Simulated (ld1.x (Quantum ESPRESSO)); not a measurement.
Logarithmic derivatives: protactinium (Pa), PAW

```json
{"Element": "Pa", "Generator": "ld1.x (Quantum ESPRESSO) 7.5", "Type": "PAW", "Functional": "LDA (PZ)", "Relativity": "non-relativistic", "Frozen core": "[Xe] 4f14 5d10", "Valence charge": "13", "Reference configuration": "5f2 6s2 6p6 6d1 7s1 7p0 (charge +1)", "Partial waves": "6s (bound): rcut 2.20, rcutus 2.75 bohr; 7s (bound): rcut 2.20, rcutus 2.75 bohr; 6p (bound): rcut 3.05, rcutus 3.40 bohr; 7p (bound, empty): rcut 3.05, rcutus 3.40 bohr; 6d (bound): rcut 3.00, rcutus 4.00 bohr; 6d channel at 0.55 Ry: rcut 3.00, rcutus 4.00 bohr; 5f (bound): rcut 1.60, rcutus 2.00 bohr; 5f channel at 1.25 Ry: rcut 1.60, rcutus 2.00 bohr", "Local potential": "all-electron potential smoothed inside 2.40 bohr (lloc = -1)", "Core correction": "a·sin(br)/r model core, default radius (ld1.x builds one for every PAW set, though the input has nlcc=.false.)", "Augmentation charge": "BG, radius 1.40 bohr"}
```

The phase is arctan(r·u′/u) with u = r·R(r), unwrapped; energies in Ry, scanned from -5 to 5 Ry. A pole is an energy at which the radial function vanishes at the test radius. The pseudo phase is shifted by a multiple of π to meet the all-electron one at the reference energy, and phase errors are pseudo minus all-electron; the curves can meet again beyond the range given. Levels narrower than the energy grid can be missing from the lists of poles.

| channel | radius (bohr) | reference energy (Ry) | poles, all-electron | poles, pseudo | unbroken range about the reference energy with phases within 0.05 rad | phase error 1 Ry above the reference energy (rad) |
| --- | --- | --- | --- | --- | --- | --- |
| s | 4.35 | -0.59 | -2.97, 0.20, 3.78 | -2.97, 0.21, 1.88, 4.50 | -3.4 to 1.5 | +0.001 |
| p | 4.35 | -0.40 | -1.99, 0.76, 4.48 | -3.74, -1.99, 0.70, 4.14 | -3.7 to 1.4 | -0.012 |
| d | 4.35 | -0.67 | -0.50, 1.97 | -0.50, 1.76, 4.15 | below 2.0 | -0.002 |
| f | 4.35 | -1.04 | -1.03, 1.12, 4.03 | -1.03, 1.12, 4.03 | the whole range | -0.000 |

The ghost test of this file was not conclusive. Its overlap operator is not positive definite in a basis up to 400 Ry (lowest eigenvalue s -0.10, p -0.14), so the file is unfit for use: the generalised eigenproblem breaks down once the basis is large enough, and its test numbers describe a broken file.

Phases in the d channel:

```csv
E (Ry),all-electron,pseudo
-5.00,1.462,1.462
-4.74,1.459,1.459
-4.48,1.455,1.455
-4.22,1.451,1.451
-3.96,1.447,1.447
-3.70,1.442,1.442
-3.44,1.436,1.436
-3.18,1.430,1.429
-2.92,1.422,1.421
-2.66,1.413,1.412
-2.40,1.402,1.401
-2.14,1.388,1.387
-1.88,1.370,1.369
-1.62,1.344,1.343
-1.36,1.302,1.300
-1.10,1.213,1.211
-0.84,0.767,0.762
-0.58,-1.459,-1.459
-0.32,-1.705,-1.707
-0.06,-1.832,-1.835
0.20,-2.016,-2.018
0.46,-2.547,-2.548
0.72,-3.873,-3.877
0.98,-4.383,-4.393
1.24,-4.547,-4.561
1.50,-4.628,-4.649
1.76,-4.679,-4.712
2.02,-4.719,-4.776
2.28,-4.754,-4.871
2.54,-4.789,-5.176
2.80,-4.832,-7.184
3.06,-4.893,-7.643
3.32,-5.005,-7.745
3.58,-5.328,-7.794
3.84,-6.690,-7.826
4.10,-7.457,-7.850
4.36,-7.641,-7.870
4.62,-7.719,-7.890
4.88,-7.764,-7.911
```

The calculation behind this took 1.2 s of wall time on one thread (processor not recorded).
